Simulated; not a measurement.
Values are calculated unless marked as measured or tabulated.
Species: Rn2+. Configuration: [Hg] 6p4 (the NIST ground configuration). Level of theory: scalar-relativistic Kohn-Sham, PBE, spin-polarised, spherical densities, finite nucleus; open shells are filled with parallel spins first (spin-orbit coupling, left out, can overturn this in heavy ions); Fermi nuclear charge, rms radius 5.6915 fm (a radial shooting solver on a logarithmic mesh with Libxc functionals).

Normalised radial functions P(r) = r R(r), r in bohr:

r,5p down,6p down,7s down
0.001513,0.0074,0.0027,0.0258
0.002083,0.0123,0.0045,0.0311
0.002869,0.0206,0.0075,0.0366
0.003951,0.0341,0.0125,0.0413
0.005398,0.0552,0.0201,0.0440
0.007433,0.0886,0.0323,0.0427
0.01024,0.1377,0.0502,0.0344
0.0141,0.2042,0.0745,0.0167
0.01941,0.2812,0.1025,-0.0110
0.02652,0.3436,0.1252,-0.0426
0.03652,0.3458,0.1258,-0.0655
0.0503,0.2198,0.0795,-0.0568
0.06927,-0.0632,-0.0240,-0.0030
0.09463,-0.3861,-0.1413,0.0693
0.1303,-0.4800,-0.1732,0.0908
0.1795,-0.0847,-0.0253,0.0018
0.2471,0.5495,0.2039,-0.1192
0.3403,0.6527,0.2219,-0.0896
0.465,-0.1043,-0.0787,0.0982
0.6403,-1.0495,-0.3805,0.1929
0.8818,-1.2445,-0.2411,-0.0022
1.214,-0.7430,0.2866,-0.2741
1.659,-0.2514,0.7116,-0.2596
2.285,-0.0429,0.7378,0.0988
3.146,-0.0032,0.4528,0.4901
4.333,-0.0001,0.1656,0.5666
5.967,0.0000,0.0315,0.3285
8.152,0.0000,0.0027,0.0992
11.23,0.0000,0.0001,0.0129

5p down: eigenvalue -147.58 eV, 3 radial nodes at r = 0.0652, 0.187, 0.450 bohr, <r> = 0.870 bohr, 90 % of the charge inside 1.24 bohr. 6p down: eigenvalue -24.098 eV, 4 radial nodes at r = 0.0650, 0.186, 0.436, 1.03 bohr, <r> = 2.25 bohr, 90 % of the charge inside 3.27 bohr. 7s down (empty): eigenvalue -11.306 eV, 6 radial nodes at r = 0.0173, 0.0702, 0.180, 0.400, 0.880, 2.13 bohr, <r> = 4.24 bohr, 90 % of the charge inside 5.99 bohr.

Run time: the calculation behind this took 0.3 s on one thread (processor not recorded).
